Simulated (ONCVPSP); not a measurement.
# iron: ONCV pseudisation with LDA (Perdew-Zunger), scalar-relativistic reference atom.

ONCVPSP 4.0.1 input, shortened (lines: element, Z, core and valence counts, functional; n l f; lmax; l rc ep ncon nbas qcut; lloc lpopt rc5 dvloc0; l nproj debl; icmod fcfact rcfact), LDA (Perdew-Zunger), scalar-relativistic:

```
  Fe 26.00    4    4        3      upf
    1    0    2.00
    2    0    2.00
    2    1    6.00
    3    0    2.00
    3    1    6.00
    3    2    6.00
    4    0    1.50
    4    1    0.50
    3
    0    1.70    0.00    4    8    4.30
    1    1.70    0.00    4    7    9.20
    2    1.00    0.00    4    9   18.50
    3    1.55    0.08    3    7    8.20
    4    5    0.75    4.00
    0    2    0.30
    1    2    2.90
    2    2    0.60
    3    2    0.40
    3    4.50    1.20
```

(1) Is a potential produced?

Answers

(1) No. ONCVPSP 4.0.1 stopped with "optimize: ERROR ps0norm > uunorm, code will stop": the continuity conditions at rc already need more norm inside rc than the all-electron wave has, so norm conservation cannot be met. It happened in the s channel.

Run time: the ONCVPSP run behind this lasted 0.28 s of wall time on one thread (processor not recorded).
